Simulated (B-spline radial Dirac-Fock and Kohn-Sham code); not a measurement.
## Magnetic form factor of the 5d shell of Bh³⁷⁺

System: bohrium as Bh³⁷⁺ in the configuration [Xe] 4f14 5d2 (predicted ground configuration).

Calculated with a B-spline atomic structure program, using relativistic Hartree-Fock (Dirac-Fock) wave functions, averaged over the configuration. ⟨j_K⟩ is the integral of the 5d radial density with the spherical Bessel function j_K(4πsr), s = sin θ/λ.

```tsv
s (Å⁻¹)	⟨j0⟩	⟨j2⟩	⟨j4⟩
0	1.0000	0.0000	0.0000
0.04	0.9958	0.0017	0.0000
0.05	0.9935	0.0026	0.0000
0.06	0.9906	0.0037	0.0000
0.07	0.9873	0.0051	0.0000
0.09	0.9791	0.0083	0.0000
0.11	0.9689	0.0124	0.0001
0.13	0.9567	0.0172	0.0001
0.16	0.9350	0.0257	0.0002
0.2	0.9001	0.0392	0.0005
0.24	0.8588	0.0550	0.0011
0.29	0.7995	0.0770	0.0023
0.36	0.7056	0.1107	0.0051
0.43	0.6035	0.1449	0.0097
0.53	0.4541	0.1895	0.0200
0.65	0.2870	0.2281	0.0382
0.79	0.1310	0.2443	0.0654
0.96	0.0153	0.2216	0.1001
1.17	-0.0270	0.1511	0.1304
1.43	0.0055	0.0564	0.1317
```

Radial moments of the shell: ⟨r²⟩ = 0.3539, ⟨r⁴⟩ = 0.1728, ⟨r⁶⟩ = 0.1057 in powers of bohr.
